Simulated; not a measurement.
GeH2Me(NHEt) (C3H11GeN), relaxed as a singlet with RKS PBE0-D4/def2-SVP, starting from the GFN2-xTB geometry. Force threshold 0.02 eV/Å.

Another isomer (singlet) lies 0.25 eV lower at PBE0-D4/def2-TZVP; other spin states weren't run for this one.

Start:

Cartesian coordinates in Å:
```
C -0.305 2.163 1.799
C 0.728 -1.422 -0.593
C 0.184 -1.317 -2.016
Ge -0.802 0.472 0.934
N 0.702 -0.171 0.138
H -1.994 0.671 0.007
H -1.202 -0.608 1.903
H -1.113 2.533 2.423
H -0.078 2.926 1.059
H 0.573 2.022 2.424
H 1.269 0.524 -0.330
H 1.761 -1.789 -0.623
H 0.130 -2.141 -0.027
H -0.848 -0.970 -1.993
H 0.220 -2.285 -2.509
H 0.775 -0.608 -2.595
```

Task: Estimate the energy that the relaxation releases and the steps that it takes.

Result: 7.2 kJ/mol, in 11 steps; 26 s on 4 threads of Arm Neoverse V1 on a shared host. No frequencies were taken in this run, so the end may be a saddle point.

Task: Does the start keep its bonding?

Result: By distances, no bond broke or formed. The bond that changes most is Ge4–H7, from 1.51 to 1.54 Å (atoms count from 1).

Task: Predict the relaxed structure.

Result: 
```xyz
16

C    -0.304    2.134    1.875
C     0.769   -1.370   -0.604
C     0.148   -1.403   -1.995
Ge   -0.797    0.536    0.879
N     0.729   -0.090    0.069
H    -1.953    0.876   -0.102
H    -1.276   -0.604    1.801
H    -1.170    2.525    2.429
H     0.047    2.920    1.190
H     0.500    1.901    2.586
H     1.264    0.622   -0.422
H     1.819   -1.711   -0.667
H     0.262   -2.110    0.040
H    -0.919   -1.129   -1.962
H     0.228   -2.404   -2.448
H     0.653   -0.690   -2.668
```
Bond lengths: 1 × C–C 1.52 Å; 1 × Ge–N 1.84 Å; 1 × C–Ge 1.95 Å; 1 × C–N 1.45 Å; 8 × C–H 1.10 to 1.11 Å; 2 × Ge–H 1.54 to 1.55 Å; 1 × H–N 1.02 Å.
